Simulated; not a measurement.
Other settings, tried on cis-V(MeOH)2(acac)2 (C12H22O6V).

```yaml
crystal:
  periodic: [false, false, false]
  atoms:
    - {symbol: C, position_ang: [0.793120, -1.122404, 3.233991]}
    - {symbol: C, position_ang: [3.247319, 1.171299, 0.645083]}
    - {symbol: C, position_ang: [-2.457195, 1.010068, 0.478665]}
    - {symbol: C, position_ang: [-3.932333, 0.682417, 0.501317]}
    - {symbol: C, position_ang: [-2.031491, 2.352603, 0.424226]}
    - {symbol: C, position_ang: [-0.680183, 2.783992, 0.388783]}
    - {symbol: C, position_ang: [-0.356822, 4.260696, 0.371389]}
    - {symbol: C, position_ang: [0.383662, -2.787855, -0.660595]}
    - {symbol: C, position_ang: [0.395600, -4.261169, -0.322058]}
    - {symbol: C, position_ang: [0.369935, -2.370184, -2.016740]}
    - {symbol: C, position_ang: [0.402885, -1.032008, -2.457727]}
    - {symbol: C, position_ang: [0.376923, -0.719215, -3.935970]}
    - {symbol: O, position_ang: [0.147069, -0.076965, 2.500158]}
    - {symbol: O, position_ang: [2.499792, 0.096655, 0.066045]}
    - {symbol: O, position_ang: [-1.668072, -0.022509, 0.511390]}
    - {symbol: O, position_ang: [0.332166, 1.988332, 0.365402]}
    - {symbol: O, position_ang: [0.389230, -1.981798, 0.343746]}
    - {symbol: O, position_ang: [0.457874, 0.009030, -1.680416]}
    - {symbol: V, position_ang: [0.315313, 0.003034, 0.309696]}
    - {symbol: H, position_ang: [-0.815508, -0.267087, 2.439923]}
    - {symbol: H, position_ang: [0.415044, -1.160768, 4.277938]}
    - {symbol: H, position_ang: [1.873169, -0.880634, 3.262061]}
    - {symbol: H, position_ang: [0.663601, -2.104134, 2.733066]}
    - {symbol: H, position_ang: [2.394952, 0.256280, -0.898773]}
    - {symbol: H, position_ang: [4.273994, 1.207475, 0.222142]}
    - {symbol: H, position_ang: [3.323498, 0.967521, 1.730646]}
    - {symbol: H, position_ang: [2.729809, 2.142745, 0.503919]}
    - {symbol: H, position_ang: [-4.572145, 1.583136, 0.546774]}
    - {symbol: H, position_ang: [-4.195933, 0.099451, -0.406675]}
    - {symbol: H, position_ang: [-4.162078, 0.027649, 1.367860]}
    - {symbol: H, position_ang: [-2.809759, 3.128507, 0.414967]}
    - {symbol: H, position_ang: [-1.260323, 4.897970, 0.392805]}
    - {symbol: H, position_ang: [0.233646, 4.504927, -0.536869]}
    - {symbol: H, position_ang: [0.282450, 4.516007, 1.242906]}
    - {symbol: H, position_ang: [1.316577, -4.509240, 0.247316]}
    - {symbol: H, position_ang: [-0.461284, -4.500416, 0.341916]}
    - {symbol: H, position_ang: [0.348037, -4.907475, -1.218040]}
    - {symbol: H, position_ang: [0.338848, -3.154116, -2.786339]}
    - {symbol: H, position_ang: [0.397393, -1.626439, -4.567902]}
    - {symbol: H, position_ang: [1.238086, -0.070769, -4.201493]}
    - {symbol: H, position_ang: [-0.536853, -0.134599, -4.174543]}
basis:
  gaussian: {orbitals: "6-31G*"}
magnetization: {spin_polarized: true, initial_magnetization: 5}
hamiltonian: {xc: {name: r2SCANh}}
scf: {omitted_lower_state_checks: [starts]}
output: {forces: true}
```

```sh
$ dft run in.yaml --threads 2 --pin off --events-out ev --progress --plain --max-ram 22528MiB --backend cuda --devices 0, --max-vram 18GiB
```

Output, abridged:

```
Functional definition: r2SCANh
3582 factors; integrals over basis functions are off by at most 1.3e-3 eV
mean field evaluation 1: about -50731.7036 eV, gradient 7.6e1 eV
mean field evaluation 2: about -50692.0187 eV, gradient 1.3e2 eV
mean field evaluation 4: about -50745.9682 eV, gradient 3.6e1 eV
mean field evaluation 8: about -50754.8556 eV, gradient 4.7e0 eV
mean field evaluation 16: about -50755.6905 eV, gradient 4.9e-1 eV
mean field evaluation 32: about -50755.6921 eV, gradient 1.3e-4 eV
mean field -50755.69213632 eV, -1865.2372825659 hartree, gradient 2.5e-5 eV, S^2 8.770435; 0 other end points of the search recorded, 0 dependent functions left out
reference -50755.69216391 eV, -1865.2372835799 hartree; 85, 80 occupied and 265, 270 virtual orbitals, 3582 factors
Total energy: -50755.69216391 eV, -1865.2372835799 hartree
Atom 0 force     0.289867    -0.487365     0.259256 eV/Å
Atom 1 force     0.249648     0.419015     0.230454 eV/Å
Atom 2 force    -1.837743    -1.481733     0.084228 eV/Å
Atom 3 force    -0.019803    -0.032479    -0.062268 eV/Å
Atom 4 force     0.164775     0.683858    -0.058903 eV/Å
Atom 5 force     0.701570     1.627988    -0.014595 eV/Å
Atom 6 force     0.029729     0.048968    -0.022171 eV/Å
Atom 7 force    -0.024132     0.428919     0.022514 eV/Å
Atom 8 force     0.008564    -0.281311     0.112566 eV/Å
Atom 9 force    -0.002385    -0.066300    -0.106258 eV/Å
Atom 10 force     0.026608     0.000971     0.354729 eV/Å
Atom 11 force    -0.008515     0.105188    -0.278336 eV/Å
Atom 12 force    -0.413851    -0.068435     0.018717 eV/Å
Atom 13 force     0.041367     0.184602    -0.335805 eV/Å
Atom 14 force    -0.393915     0.217311     0.220917 eV/Å
Atom 15 force    -0.011595     0.615177     0.060587 eV/Å
Atom 16 force     0.020117    -0.622046    -0.352097 eV/Å
Atom 17 force    -0.038822    -0.345533    -0.550600 eV/Å
Atom 18 force     1.026057    -1.156375    -0.057619 eV/Å
Atom 19 force     0.445381    -0.006344     0.090375 eV/Å
Atom 20 force     0.128747     0.061681    -0.502613 eV/Å
Atom 21 force    -0.555574    -0.034880    -0.072636 eV/Å
Atom 22 force     0.016872     0.529821     0.214734 eV/Å
Atom 23 force     0.065700    -0.052632     0.434258 eV/Å
Atom 24 force    -0.496116    -0.046330     0.160264 eV/Å
Atom 25 force    -0.086642     0.018431    -0.542641 eV/Å
Atom 26 force     0.244749    -0.503495     0.028251 eV/Å
Atom 27 force     0.190253    -0.356535    -0.012856 eV/Å
Atom 28 force     0.000723     0.227502     0.330291 eV/Å
Atom 29 force     0.024169     0.266701    -0.301033 eV/Å
Atom 30 force     0.311556    -0.304905     0.000200 eV/Å
Atom 31 force     0.358772    -0.199186    -0.009547 eV/Å
Atom 32 force    -0.233882    -0.025384     0.329912 eV/Å
Atom 33 force    -0.251832    -0.034680    -0.317485 eV/Å
Atom 34 force    -0.376779     0.120061    -0.252266 eV/Å
Atom 35 force     0.348529     0.111105    -0.295405 eV/Å
Atom 36 force     0.017551     0.274494     0.360925 eV/Å
Atom 37 force     0.022673     0.351848     0.338300 eV/Å
Atom 38 force    -0.008420     0.370067     0.266695 eV/Å
Atom 39 force    -0.347033    -0.292480     0.119243 eV/Å
Atom 40 force     0.373064    -0.265281     0.107717 eV/Å
Dipole moment:     0.067058     0.288650     0.373009 e Å
Checks for a lower state left out: starts
```

Hardware: 2 threads of AMD EPYC 7R13 on a shared host and a share (18 GiB) of an NVIDIA H100 80GB HBM3. Wall time 15 s, peak host memory 1.6 GiB.

The 6-31G sets use Cartesian d functions.
